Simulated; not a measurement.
Consider the formal exchange of groups at a C–Ga bond: `CC(C)(C)[CH2][Ga]([Cl])[Cl]` + `C=CC` → `C=C(C)CC(C)(C)C` + `[Cl][GaH][Cl]`.

Computed with an electronic-structure code on PBE0-D4/def2-TZVP structures; ΔE is electronic, products minus reactants. CCSD(T)/CBS is the MP2 limit (def2-TZVPP, def2-QZVPP) plus CCSD(T) − MP2 in def2-TZVPP, frozen cores. DFT in def2-TZVPP. B3LYP here is the variant with VWN-RPA as its local correlation; programs differ in this. HSE06 is defined as in plane-wave codes. For Ga outer-core shells are correlated without core-valence functions, which leaves a few kJ/mol of doubt a bond. Scalar relativity is left out up to krypton. Each species was taken in one conformer, which may not be the lowest.

`CC(C)(C)[CH2][Ga]([Cl])[Cl]`:

Cartesian coordinates in Å:
```
C -0.764 -0.914 1.096
C 0.246 -0.014 0.391
C 1.094 -0.845 -0.568
C 1.156 0.635 1.434
C -0.476 1.097 -0.382
Ga -1.412 0.493 -1.994
Cl -2.910 -1.038 -2.095
Cl -1.014 1.370 -3.910
H -0.251 -1.699 1.659
H -1.373 -0.341 1.800
H -1.439 -1.400 0.387
H 1.790 -0.218 -1.132
H 0.466 -1.390 -1.286
H 1.679 -1.596 -0.031
H 1.911 1.268 0.959
H 0.579 1.256 2.123
H 1.676 -0.126 2.023
H -1.196 1.613 0.261
H 0.238 1.849 -0.735
```

`C=CC`:

Z-matrix (Å, degrees):
```
C
C 1 1.490
H 1 1.095 2 111.0
H 1 1.095 2 111.0 3 118.3
H 1 1.092 2 111.5 3 -120.8
C 2 1.325 1 125.1 3 120.8
H 2 1.088 1 116.2 3 -59.2
H 6 1.084 2 121.6 1 -180.0
H 6 1.086 2 121.4 1 0.0
```

`C=C(C)CC(C)(C)C`:

```xyz
24

C     1.330    0.475   -2.094
C     0.507   -0.385   -1.501
C    -0.569   -1.088   -2.270
C     0.643   -0.736   -0.044
C    -0.101    0.170    0.965
C     0.066   -0.455    2.348
C    -1.587    0.271    0.639
C     0.505    1.569    0.972
H     2.140    0.951   -1.551
H     1.228    0.726   -3.144
H    -0.381   -2.167   -2.279
H    -0.617   -0.741   -3.303
H    -1.552   -0.949   -1.812
H     1.703   -0.726    0.231
H     0.292   -1.763    0.107
H    -0.414    0.161    3.114
H     1.124   -0.552    2.610
H    -0.383   -1.451    2.388
H    -1.752    0.769   -0.319
H    -2.104    0.854    1.406
H    -2.056   -0.717    0.600
H     1.567    1.537    1.234
H     0.411    2.047   -0.005
H    -0.002    2.199    1.708
```

`[Cl][GaH][Cl]`:

```xyz
4

Cl    0.061    0.209    2.023
Ga   -0.114   -0.126   -0.071
Cl    1.126    1.100   -1.289
H    -1.073   -1.183   -0.663
```

```csv
level,ΔE (kJ/mol),difference from CCSD(T)/CBS
PBE-D4,34.5,-2.5
BLYP-D4,37.4,0.4
r2SCAN-D4,32.4,-4.6
B97M-V,22.1,-14.9
HSE06-D4,32.8,-4.2
BHLYP-D4,34.6,-2.4
CAM-B3LYP-D4,30.8,-6.2
ωB97X-V,28.2,-8.8
PBE-QIDH,31.7,-5.3
PBE,35.6,-1.4
PBE0,32.9,-4.1
B3LYP,36.4,-0.6
r2SCAN0,31.5,-5.5
HF/def2-SVP,27.9,-9.1
CCSD(T)/def2-SVP,23.8,-13.2
HF/def2-QZVPP,28.9,-8.1
CCSD(T)/CBS,37.0,0
```

Largest T1 diagnostic among the species: 0.011.

From BLYP to BHLYP (50 % exact exchange), in def2-TZVPP and without D4, ΔE moves by −8.3 kJ/mol. In def2-TZVPP, CCSD(T) changes the Hartree–Fock value by +4.1 kJ/mol (the triples alone add +0.1 kJ/mol) and MP2 changes it by +4.9 kJ/mol.

CCSD(T)/CBS has its own doubt, a few kJ/mol and more with outer-core shells, so smaller differences from it don't rank the levels.

Wall times of runs on species here (4 to 24 atoms): BLYP-D4/def2-TZVPP single point (4 runs), 0.85 to 12 s each on 2 to 4 threads, plus one NVIDIA H100 GPU for 2 of the runs; PBE0-D4/def2-TZVPP single point (4 runs), 1.2 to 7.5 s each on 2 to 4 threads, plus one NVIDIA H100 GPU for 2 of the runs; CAM-B3LYP-D4/def2-TZVPP single point (4 runs), 1.4 to 10 s each on 2 to 4 threads, plus one NVIDIA H100 GPU for 2 of the runs; r2SCAN-D4/def2-TZVPP single point (4 runs), 1.8 to 12 s each on 2 to 4 threads, plus one NVIDIA H100 GPU for 2 of the runs; MP2/def2-QZVPP single point (4 runs), 7.5 to 20 s each on 2 to 4 threads, plus one NVIDIA H100 GPU for 2 of the runs; PBE0-D4/def2-TZVP vibrational analysis (2 runs), 38 to 53 s each on 2 threads. The processor was AMD EPYC 7R13 (where recorded). Some hosts and some GPUs were shared, and the program was a development build.
